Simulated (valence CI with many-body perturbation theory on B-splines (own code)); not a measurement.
Values are calculated unless marked as measured or tabulated.
Energy levels of Mt5+

Level of theory: configuration interaction combined with many-body perturbation theory (CI+MBPT): four valence electrons over a frozen Dirac-Fock core [Rn] 5f14, a basis of 7 s, 7 p, 8 d, 6 f, 4 g, 1 h functions for each j, with the one-electron correlation potential Σ1, the two-electron term Σ2, the three-electron term Σ3, Breit, model QED; selected CI, second order for the rest, scaled by the run's own slope (own B-spline code, finite nucleus).

No measured spectrum was set against this ion. As an estimate, terms of the open shell hold to 2 to 4 % of their energy, and close levels can change places; different configurations can be misplaced against each other by 1,000 to 8,000 cm⁻¹. Only levels of the ground parity were solved; by the run's estimate the other parity begins above the list, which can be wrong where configurations are misplaced. The start configuration was taken from a lighter ion of the sequence.

Levels 1 to 32 of 32, with energies above the lowest level, (6d3/2^4) J=0. "Leading %" is the weight of the configuration and term that name the level; weights of strongly mixed levels are sums over their largest components and can fall short, so below about 35 % the name and the second component can differ from the true leading terms, or belong to a minority configuration. In the jj column 3d3/2^4 stands for four electrons in 3d with j = 3/2.

```tsv
No.	Configuration	Term	J	E (cm⁻¹)	Leading %	Leading jj	Second component
1	6d⁴	³P	0	0.0	54	6d3/2^4 (92 %)	35 % 6d⁴ ⁵D
2	6d⁴	⁵D	1	16124	65	6d3/2^3 6d5/2 (94 %)	33 % 6d⁴ ³P
3	6d⁴	⁵D	2	24658	62	6d3/2^3 6d5/2 (71 %)	11 % 6d⁴ ³F
4	6d⁴	³F	4	27080	31	6d3/2^3 6d5/2 (92 %)	20 % 6d⁴ ³H
5	6d⁴	⁵D	3	28528	42	6d3/2^3 6d5/2 (73 %)	24 % 6d⁴ ³F
6	6d⁴	⁵D	0	39775	60	6d3/2^2 6d5/2^2 (88 %)	21 % 6d⁴ ³P
7	6d⁴	³F	2	41600	32	6d3/2^2 6d5/2^2 (75 %)	28 % 6d⁴ ⁵D
8	6d⁴	³H	4	42849	42	6d3/2^2 6d5/2^2 (90 %)	40 % 6d⁴ ⁵D
9	6d⁴	³G	3	44191	46	6d3/2^2 6d5/2^2 (75 %)	37 % 6d⁴ ⁵D
10	6d⁴	³P	1	44358	25	6d3/2^2 6d5/2^2 (49 %)	22 % 6d³7s ⁵F
11	6d⁴	³D	2	48408	25	6d3/2^3 7s (44 %)	19 % 6d³7s ⁵F
12	6d⁴	³H	5	48420	69	6d3/2^2 6d5/2^2 (98 %)	29 % 6d⁴ ³G
13	6d³7s	⁵F	1	50665	51	6d3/2^3 7s (39 %)	23 % 6d⁴ ³P
14	6d⁴	³H	6	51492	56	6d3/2^2 6d5/2^2 (96 %)	43 % 6d⁴ ¹I
15	6d⁴	³F	3	53322	43	6d3/2^2 6d5/2^2 (81 %)	30 % 6d⁴ ³D
16	6d⁴	³G	4	53924	58	6d3/2^2 6d5/2^2 (90 %)	31 % 6d⁴ ¹G
17	6d³7s	⁵F	2	56137	25	6d3/2^2 6d5/2^2 (53 %)	24 % 6d⁴ ³P
18	6d⁴	³F	2	60183	28	6d3/2^2 6d5/2^2 (52 %)	21 % 6d⁴ ¹D
19	6d⁴	³F	4	63177	44	6d3/2 6d5/2^3 (46 %)	29 % 6d⁴ ⁵D
20	6d³7s	⁵F	3	66412	81	6d3/2^2 6d5/2 7s (84 %)	7 % 6d³7s ³D
21	6d⁴	³F	3	67295	40	6d3/2 6d5/2^3 (85 %)	21 % 6d⁴ ³G
22	6d⁴	³P	2	69176	18	6d3/2^2 6d5/2 7s (43 %)	18 % 6d³7s ⁵F
23	6d⁴	¹G	4	69386	32	6d3/2^2 6d5/2^2 (40 %)	22 % 6d⁴ ³F
24	6d⁴	³G	5	70009	46	6d3/2 6d5/2^3 (68 %)	21 % 6d⁴ ³H
25	6d⁴	³D	1	70319	54	6d3/2 6d5/2^3 (56 %)	14 % 6d³7s ⁵P
26	6d⁴	³P	2	72945	22	6d3/2^2 6d5/2 7s (31 %)	22 % 6d⁴ ³F
27	6d⁴	¹S	0	73466	42	6d3/2 6d5/2^3 (49 %)	33 % 6d⁴ ³P
28	6d³7s	⁵P	1	74423	46	6d3/2^2 6d5/2 7s (63 %)	16 % 6d⁴ ³D
29	6d⁴	¹I	6	74492	56	6d3/2 6d5/2^3 (95 %)	42 % 6d⁴ ³H
30	6d³7s	⁵F	4	75201	53	6d3/2^2 6d5/2 7s (49 %)	16 % 6d³7s ³G
31	6d⁴	³P	2	76420	30	6d3/2^2 6d5/2 7s (28 %)	25 % 6d³7s ³F
32	6d⁴	¹F	3	78189	41	6d3/2 6d5/2^3 (78 %)	24 % 6d⁴ ³D
```

Where two levels of one J and parity lie close, their mixing, g and order are uncertain.

The ionisation energy to 6d³ ⁴F3/2 of the next ion comes out as 67.109 eV. All 32 levels together are meant to be complete up to 79473 cm⁻¹.

Run time: the run behind this needed 2.1 min on one thread of Arm Neoverse V1. The host was shared, so the time is rough.
